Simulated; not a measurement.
Reaction (substitution at a C–C bond): `CC[CH2][ZnH]` + NH₃ → `NC[CH2][ZnH]` + CH₄

Computed with an electronic-structure code on PBE0-D4/def2-TZVP structures; ΔE is electronic, products minus reactants. CCSD(T)/CBS is the MP2 limit (def2-TZVPP, def2-QZVPP) plus CCSD(T) − MP2 in def2-TZVPP, frozen cores. This one scheme is used for every species. DFT in def2-TZVPP. B3LYP here is the variant with VWN-RPA as its local correlation; programs differ in this. Scalar relativity is left out up to krypton. One conformer a species, not always the lowest. Close contacts that the SMILES don't draw, and that count in the energies: Zn···N 2.48 Å in `NC[CH2][ZnH]`.

`CC[CH2][ZnH]`:

Cartesian coordinates in Å:
```
C 1.030 0.993 -0.161
C -0.467 0.744 -0.249
C -0.913 -0.504 0.510
Zn -0.060 -2.175 -0.049
H 1.598 0.173 -0.615
H 1.322 1.914 -0.671
H 1.353 1.073 0.882
H -0.993 1.627 0.138
H -0.756 0.667 -1.303
H -0.711 -0.374 1.581
H -1.999 -0.633 0.427
H 0.597 -3.506 -0.489
```

NH₃:

```xyz
4

N    -0.068   -0.008    0.273
H    -0.797    0.421   -0.282
H     0.780    0.522    0.112
H     0.086   -0.935   -0.103
```

`NC[CH2][ZnH]`:

```xyz
11

N     0.039    1.196   -0.389
C     0.829    0.176    0.329
C    -0.095   -0.998    0.615
Zn   -1.303   -0.809   -0.948
H     0.622    1.878   -0.860
H    -0.543    1.711    0.262
H     1.316    0.589    1.224
H     1.628   -0.139   -0.347
H    -0.649   -0.847    1.548
H     0.444   -1.942    0.714
H    -2.288   -0.816   -2.147
```

CH₄:

Cartesian coordinates in Å:
```
C 0.000 0.000 0.000
H -0.567 0.613 -0.699
H -0.635 -0.272 0.842
H 0.861 0.562 0.361
H 0.342 -0.903 -0.504
```

```tsv
level	ΔE (kcal/mol)
PBE0-D4	1.4
B3LYP-D4	1.6
B2PLYP	1.6
MP2/def2-TZVPP	2.2
HF/def2-QZVPP	1.3
SCS-MP2/def2-QZVPP	2.4
HF/CBS(def2)	1.3
CCSD/CBS(def2)	2.3
```

(1) What does CCSD(T)/CBS give? (Estimate.)

Largest T1 diagnostic among the species: 0.013.

Results:

(1) The program gave: +2.2 kcal/mol. The listed levels differ from it by -0.8, -0.6, -0.6, 0.0, -0.9, 0.2, -0.9, 0.1 kcal/mol.

CCSD(T)/CBS has its own doubt, a few kJ/mol, so smaller differences from it don't rank the levels.

Wall times of runs on species here (4 to 12 atoms): CCSD(T)/def2-TZVPP single point (2 runs), 0.55 to 1.6 s each on 2 threads; PBE0-D4/def2-TZVPP single point (4 runs), 0.25 to 4.4 s each on 2 to 4 threads; B3LYP-D4/def2-TZVPP single point (4 runs), 0.4 to 6.5 s each on 2 to 4 threads; CCSD(T)/def2-QZVPP single point (2 runs), 4.8 to 10 s each on 2 threads; PBE0-D4/def2-TZVP vibrational analysis (3 runs), 1.7 s to 2.6 min each on 2 to 4 threads; PBE0-D4/def2-TZVP relaxation (4 runs), 0.85 to 35 s each on 2 to 4 threads. They ran on various AMD EPYC and Arm Neoverse processors (where recorded). Some hosts were shared, so the times are rough. The program was a development build.
